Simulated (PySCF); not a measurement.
CH5BCl2O, neutral, multiplicity 1. Atoms are numbered in the order given.

```xyz
10

B     -0.0695    -0.3340     0.0000
Cl    -0.2688     0.6748     1.5452
Cl    -0.2688     0.6748    -1.5452
C     -0.7443    -1.7615     0.0000
H     -0.4693    -2.3479    -0.9003
H     -0.4693    -2.3479     0.9003
H     -1.8480    -1.6525     0.0000
O      1.6242    -0.5441     0.0000
H      1.8739    -0.0008    -0.7860
H      1.8739    -0.0008     0.7860
```

Geometry: PBE-D3(BJ)/def2-SVP. The structure was generated by enumeration; whether it is a known compound was not checked.

Calculation: PBE-D3(BJ)/def2-SVP (PySCF 2.14.0).

Frequencies are harmonic and unscaled.

Computed vibrational spectrum:
```json
[
 {"mode": "1", "ν (cm⁻¹)": "198", "IR (km/mol)": "0.9", "moving atoms (share of kinetic energy)": "H 90 %"},
 {"mode": "2", "ν (cm⁻¹)": "200", "IR (km/mol)": "3.3", "moving atoms (share of kinetic energy)": "Cl 56 %, O 20 %, C 12 %, H 11 %"},
 {"mode": "3", "ν (cm⁻¹)": "223", "IR (km/mol)": "8.7", "moving atoms (share of kinetic energy)": "H 48 %, Cl 21 %, O 19 %, C 11 %"},
 {"mode": "4", "ν (cm⁻¹)": "234", "IR (km/mol)": "31.3", "moving atoms (share of kinetic energy)": "H 79 %, O 11 %"},
 {"mode": "5", "ν (cm⁻¹)": "283", "IR (km/mol)": "1.6", "moving atoms (share of kinetic energy)": "Cl 37 %, H 28 %, O 16 %, C 13 %"},
 {"mode": "6", "ν (cm⁻¹)": "289", "IR (km/mol)": "5.5", "moving atoms (share of kinetic energy)": "Cl 34 %, O 31 %, H 20 %, C 12 %"},
 {"mode": "7", "ν (cm⁻¹)": "317", "IR (km/mol)": "15.9", "moving atoms (share of kinetic energy)": "O 36 %, Cl 24 %, H 18 %, C 13 %, B 9 %"},
 {"mode": "8", "ν (cm⁻¹)": "445", "IR (km/mol)": "84.3", "moving atoms (share of kinetic energy)": "B 35 %, O 27 %, C 18 %, Cl 11 %, H 10 %"},
 {"mode": "9", "ν (cm⁻¹)": "528", "IR (km/mol)": "30.2", "moving atoms (share of kinetic energy)": "B 44 %, Cl 31 %, H 14 %, C 10 %"},
 {"mode": "10", "ν (cm⁻¹)": "585", "IR (km/mol)": "107.2", "moving atoms (share of kinetic energy)": "B 39 %, H 32 %, Cl 22 %"},
 {"mode": "11", "ν (cm⁻¹)": "734", "IR (km/mol)": "316.9", "moving atoms (share of kinetic energy)": "H 78 %, O 13 %"},
 {"mode": "12", "ν (cm⁻¹)": "804", "IR (km/mol)": "0.0", "moving atoms (share of kinetic energy)": "H 81 %, C 13 %"},
 {"mode": "13", "ν (cm⁻¹)": "867", "IR (km/mol)": "77.9", "moving atoms (share of kinetic energy)": "H 59 %, C 23 %, B 18 %"},
 {"mode": "14", "ν (cm⁻¹)": "997", "IR (km/mol)": "182.4", "moving atoms (share of kinetic energy)": "H 46 %, B 41 %, C 9 %"},
 {"mode": "15", "ν (cm⁻¹)": "1062", "IR (km/mol)": "123.4", "moving atoms (share of kinetic energy)": "B 62 %, H 28 %"},
 {"mode": "16", "ν (cm⁻¹)": "1290", "IR (km/mol)": "69.1", "moving atoms (share of kinetic energy)": "H 64 %, C 29 %"},
 {"mode": "17", "ν (cm⁻¹)": "1387", "IR (km/mol)": "2.7", "moving atoms (share of kinetic energy)": "H 96 %"},
 {"mode": "18", "ν (cm⁻¹)": "1390", "IR (km/mol)": "0.4", "moving atoms (share of kinetic energy)": "H 96 %"},
 {"mode": "19", "ν (cm⁻¹)": "1541", "IR (km/mol)": "64.1", "moving atoms (share of kinetic energy)": "H 93 %"},
 {"mode": "20", "ν (cm⁻¹)": "2976", "IR (km/mol)": "3.3", "moving atoms (share of kinetic energy)": "H 97 %"},
 {"mode": "21", "ν (cm⁻¹)": "3069", "IR (km/mol)": "12.7", "moving atoms (share of kinetic energy)": "H 91 %, C 9 %"},
 {"mode": "22", "ν (cm⁻¹)": "3071", "IR (km/mol)": "6.4", "moving atoms (share of kinetic energy)": "H 91 %, C 9 %"},
 {"mode": "23", "ν (cm⁻¹)": "3503", "IR (km/mol)": "46.8", "moving atoms (share of kinetic energy)": "H 96 %"},
 {"mode": "24", "ν (cm⁻¹)": "3582", "IR (km/mol)": "171.9", "moving atoms (share of kinetic energy)": "H 93 %"}
]
```
